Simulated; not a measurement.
Reactions of `COB(N)O[SiH3]`.

Gas-phase electronic energies from the program, PBE0-D4/def2-TZVP geometries. CCSD(T)/CBS is the MP2 limit (def2-TZVPP, def2-QZVPP) plus CCSD(T) − MP2 in def2-TZVPP, frozen cores. Elements past krypton have def2 core potentials. For Mg, Sn outer-core shells are correlated without core-valence functions, which leaves a few kJ/mol of doubt a bond. One conformer a species, not always the lowest.

**Question.** Order these by ΔE at CCSD(T)/CBS, lowest first. (An estimate is asked.)
A. `COB(N)O[SiH3]` + `C[O][Sn][Cl]` → `NB(Cl)O[SiH3]` + `C[O][Sn][O]C`
B. `COB(N)O[SiH3]` + `[MgH][SH]` → `NBO[SiH3]` + `C[O][Mg][SH]`
C. `COB(N)O[SiH3]` + `[CH3][Sn][OH]` → `CB(N)O[SiH3]` + `C[O][Sn][OH]`

**Answer.** B (-0.11 eV), C (+0.07 eV), A (+1.18 eV).

Largest T1 diagnostic: 0.017, for `C[O][Sn][OH]`.

Wall-clock times of runs on species here: PBE0-D4/def2-TZVP vibrational analysis (9 runs), 12 s to 2.8 min each. They ran on 2 to 4 threads of various AMD EPYC, Arm Neoverse and Intel Xeon processors (where recorded). Some shared hosts; development build.
